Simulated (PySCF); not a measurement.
**Checking a proposed structure**

A compound C$_{5}$H$_{10}$O$_{4}$Si gives the data below (simulated from a calculation) and was assigned the structure `CC(C)OC(=O)C(=O)O[SiH3]`.

¹³C{¹H} NMR (computed): δ 174.9 (C), 67.1 (CH2, 2C), 35.7 (CH2), 24.6 (CH3).

¹H NMR (600 MHz, computed): δ 5.14 (s, 1H), 4.40 (m, 2H), 4.25 (m, 2H), 2.28 (m, 1H), 2.05 (s, 3H), 1.27 (m, 1H).

Computational details: shieldings: GIAO PBE0/pcSseg-1, GFN2-xTB geometry, in PySCF (no relativistic terms, a single conformation, averaged over atoms made equivalent by symmetry, fast rotation or ring inversion, isolated molecule).

Shifts are taken against calculated references (same method and geometry level): TMS for ¹H (σref 31.72) and ¹³C (σref 186.93).

(1) Compare with the shifts computed for the proposed structure, pairing carbons in order of shift.

(2) Which isomer fits?

Answers

(1) Numbering as in the mapped SMILES `[CH3:1][CH:2]([CH3:3])[O:4][C:5](=[O:6])[C:7](=[O:8])[O:9][SiH3:10]`. Hydrogens are named by the atom that carries them.

| atom | computed for proposal | given list | difference |
| --- | --- | --- | --- |
| C7 | 163.2 | 174.9 | -11.7 |
| C5 | 163.1 | 67.1 | +96.0 |
| C2 | 72.7 | 67.1 | +5.6 |
| C1 | 23.2 | 35.7 | -12.5 |
| C3 | 23.2 | 24.6 | -1.4 |

The rms difference is 43.7 ppm and the largest +96.0 ppm at C5 (ester carbonyl carbon). The carbon types in order of shift don't match either: C, C, CH, CH3, CH3 for the proposal against C, CH2, CH2, CH2, CH3 in the data. The proposal doesn't fit.

(2) SMILES CC(=O)O[SiH]1OCCCO1.

- Carbon types of the structure: 1 × C, 3 × CH2, 1 × CH3, leaving 1 H on heteroatoms.
- δC 174.9: carbonyl carbon.
- δC 67.1: sp3 CH2 bonded to O; deshielded by the electronegative neighbour.
- δC 24.6: methyl carbon α to a carbonyl; the adjacent C=O deshields it moderately.
- δH 2.05: hydrogen on a methyl carbon α to a carbonyl; α to C=O.

Other isomers checked: CCCOC(=O)C(=O)O[SiH3] (rms 44.7 ppm).

The shifts were computed for this structure.

Shifts are as computed. Against solution values, carbons near 30 ppm lie about +3 ppm off and those near 130 ppm about +5 ppm. Of 1211 compounds with measured shifts, 218 miss one by over three times the rms of a fit or turn the order of signals round; such compounds aren't used in these exercises. No couplings were computed; multiplicities are counted from neighbouring protons, with m where these are inequivalent, close in shift, in a saturated or five-membered ring or joined by F or P, and br s for small geminal =CH2 splittings.

Cost: 3 timed runs behind this (PBE0/pcSseg-1 NMR shielding; inputs of 20 atoms) needed 38 to 90 s of wall time each, on one thread of Arm Neoverse V2 (where recorded). Some hosts were shared, so the times are rough.
